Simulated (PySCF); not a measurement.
## A survey of 33S NMR shifts

PySCF 2.14.0 with density-fitted response routines calculation with PBE0/pcSseg-1 with gauge-including orbitals and coordinates at the GFN2-xTB level; fast rotation and ring inversion assumed for equivalent nuclei, relativity neglected, one conformer, gas phase.

Shieldings were converted by a linear fit to measured shifts: 33S: δ = 158.28 − 0.937σ (rms 33.3 ppm, 20 shifts vs sulfate, solution or neat liquid). A few per cent of atoms miss by over 2 rms, more outside the fitted compound classes.

Q: Give the 33S shifts of `CCSCCC[SiH3]`, `O=C(Cl)c1ccc(Cl)s1`.

A: 
```csv
compound,environment,δ (ppm)
CCSCCC[SiH3],sulfide sulfur,-330
O=C(Cl)c1ccc(Cl)s1,aromatic ring sulfur,-54
```

Q: Match the shifts -9, -80, -350, -397, -495 ppm to `CO[C@H](C)/C(=C\F)SC`, `CC[SiH](CC)SC`, `COC1=C(OC)S(=O)(=O)C=C1`, `C[SiH2]C[C@H](C)CS`, `O=C(Cl)c1cc(Cl)cs1`.

A: -9: COC1=C(OC)S(=O)(=O)C=C1 (sulfone sulfur); -80: O=C(Cl)c1cc(Cl)cs1 (aromatic ring sulfur); -350: CO[C@H](C)/C(=C\F)SC (sulfide sulfur); -397: C[SiH2]C[C@H](C)CS (thiol sulfur); -495: CC[SiH](CC)SC (sulfur bonded to C, Si).

Timing: 7 timed runs behind this (PBE0/pcSseg-1 NMR shielding; inputs of 11 to 21 atoms) took 24 s to 1.9 min of wall time each (median 65 s), on one thread of various Arm Neoverse and Intel Xeon processors (where recorded). Some hosts were shared, so the times are rough.
